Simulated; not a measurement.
The fermium ion Fm21+, configuration [Xe] 4f14 5d10 6s1. Calculated with a radial shooting solver on a logarithmic mesh with Libxc functionals: scalar-relativistic Kohn-Sham, BLYP, spin-polarised, spherical densities, finite nucleus; open shells are filled with parallel spins first (spin-orbit coupling, left out, can overturn this in heavy ions); Fermi nuclear charge, rms radius 5.89 fm (estimated from 0.836 A^(1/3) + 0.57 fm).

Radial electron density D(r) = 4 pi r^2 rho(r):

| r (bohr) | D(r) (e/bohr) | spin D(r) |
|---|---|---|
| 0.00229 | 83.18 | 0.0315 |
| 0.00303 | 104.9 | 0.0371 |
| 0.004009 | 125.9 | 0.0399 |
| 0.005263 | 141.8 | 0.0375 |
| 0.006963 | 148.9 | 0.0279 |
| 0.009213 | 144.5 | 0.0126 |
| 0.01209 | 133.7 | 0.000407 |
| 0.016 | 129.4 | 0.00591 |
| 0.02117 | 146.4 | 0.0393 |
| 0.02779 | 180.1 | 0.0780 |
| 0.03677 | 201.9 | 0.0701 |
| 0.04826 | 185.4 | 0.00955 |
| 0.06386 | 160.8 | 0.0148 |
| 0.08449 | 179.0 | 0.137 |
| 0.1109 | 195.7 | 0.110 |
| 0.1467 | 150.4 | 0.000492 |
| 0.1942 | 126.2 | 0.242 |
| 0.2548 | 146.7 | 0.162 |
| 0.3372 | 107.5 | 0.0656 |
| 0.4461 | 56.36 | 0.604 |
| 0.5856 | 46.57 | 0.0500 |
| 0.7748 | 28.57 | 0.604 |
| 1.017 | 8.733 | 1.64 |
| 1.346 | 1.273 | 0.691 |
| 1.78 | 0.07376 | 0.0616 |
| 2.337 | 0.001100 | 0.00105 |

D(r) has 4 maxima, at r = 0.00719, 0.0374, 0.106, 0.257 bohr, and minima at 0.0150, 0.0659, 0.184 bohr, inside which lie 1.81, 10.71, 30.09 electrons.

The calculation behind this took 0.38 s (wall time) on one thread (processor not recorded).
